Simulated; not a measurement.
Reactions of C$_{2}$H$_{6}$BF, SMILES `CB(C)F`.

Program: an electronic-structure code. Geometries: PBE0-D4/def2-TZVP. ΔE: electronic, gas phase. CBS: MP2 limit from def2 TZ/QZ plus the TZ coupled-cluster correction, frozen cores. This one scheme is used for every species, atoms too. Functionals use def2-TZVPP. Open shells (•) are unrestricted, without spin–orbit coupling. For Ge, Se outer-core shells are correlated without core-valence functions, so the limit isn't a true one: a few kJ/mol of doubt a bond, and 10 to 20 or more in all where bonds break to atoms. Scalar relativity is left out up to krypton. Each species was taken in one conformer, which may not be the lowest.

| reaction | ωB97X-V (eV) |
| --- | --- |
| `CB(C)F` + `[SiH3]Cl` → `CB(C)[SiH2]Cl` + H–F | 1.80 |
| `CB(C)F` + BH₃ → `BB(C)F` + CH₄ | 0.25 |
| `CB(C)F` + `[SiH3]`• → `[CH2]B(C)F`• + SiH₄ | 0.28 |
| `CB(C)F` + H• → `[CH2]B(C)F`• + H₂ | -0.18 |
| `CB(C)F` + H₂O → `CB(C)O` + H–F | 0.16 |
| `CB(C)F` + `C=O` → `CB(F)C=O` + CH₄ | 0.18 |
| `CB(C)F` + `O[Si](O)(Cl)Cl` → `CO[Si](O)(Cl)Cl` + `CBF` | 1.03 |
| `CB(C)F` + H–F → `CB(F)F` + CH₄ | -1.63 |
| `CB(C)F` + HCl → `CB(C)Cl` + H–F | 0.56 |
| `CB(C)F` + `[OH][GeH2][SeH]` → `C[Se][GeH2][OH]` + `CBF` | 0.62 |

**Question.** Give the CCSD(T)/CBS values in the same order. (Estimate.)

**Answer.** The calculation gave: 1.71, 0.27, 0.31, -0.24, 0.12, 0.18, 1.09, -1.58, 0.48, 0.59 eV.

Largest T1 diagnostic: 0.015, for `C=O`.

Wall-clock times of runs on species here (2 to 13 atoms): PBE0-D4/def2-TZVPP single point (23 runs), 0.05 to 4.4 s each on 2 to 4 threads, plus one NVIDIA H100 GPU for one of the runs; PBE0-D4/def2-TZVP vibrational analysis (20 runs), 0.15 s to 3.3 min each on 2 to 4 threads. They ran on various AMD EPYC, Arm Neoverse and Intel Xeon processors (where recorded). Some hosts and some GPUs were shared, so the times are rough. The program was a development build.
